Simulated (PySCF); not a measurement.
**Electron correlation in Rn⁴⁸⁺ (radon, charge +48)**

Starting occupation: [Kr] 4d2, 4d3/2 with m_j = +1/2, +3/2. Computed with PySCF 2.14 in an even-tempered Gaussian basis (16 s from 6.8 bohr⁻², ratio 2.8; 14 p from 8.9 bohr⁻², ratio 2.8; 9 d from 8.9 bohr⁻², ratio 2.8; 3 f from 32 bohr⁻², ratio 3), with X2C-1e with screened-nucleus spin-orbit coupling, Gaussian nucleus. Frozen: [Ar] 3d10; 10 electrons correlated; the 90 highest virtual spinors left out.

MP2 pair energies summed by pair of shells (mhartree):

```csv
pair,energy,share (%)
4p3/2-4p3/2,-105.27,36.9
4p1/2-4p3/2,-51.25,18.0
4d3/2-4p3/2,-50.02,17.5
4d3/2-4p1/2,-21.74,7.6
4p3/2-4s1/2,-18.33,6.4
4d3/2-4s1/2,-10.40,3.6
4p1/2-4s1/2,-10.11,3.5
4s1/2-4s1/2,-7.21,2.5
4p1/2-4p1/2,-6.16,2.2
4d3/2-4d3/2,-4.96,1.7
```

Total MP2 correlation energy: -285.45 mhartree.

At this charge the one-electron X2C treatment keeps the bare 1/r₁₂, with no two-electron picture change or Breit term. The effect here is smaller than on the frozen 1s shell.

The PySCF run behind this took 0.81 s (wall time) on one thread of Arm Neoverse V1. The host was shared with other jobs. Work shared with other runs, such as the integrals, isn't counted.
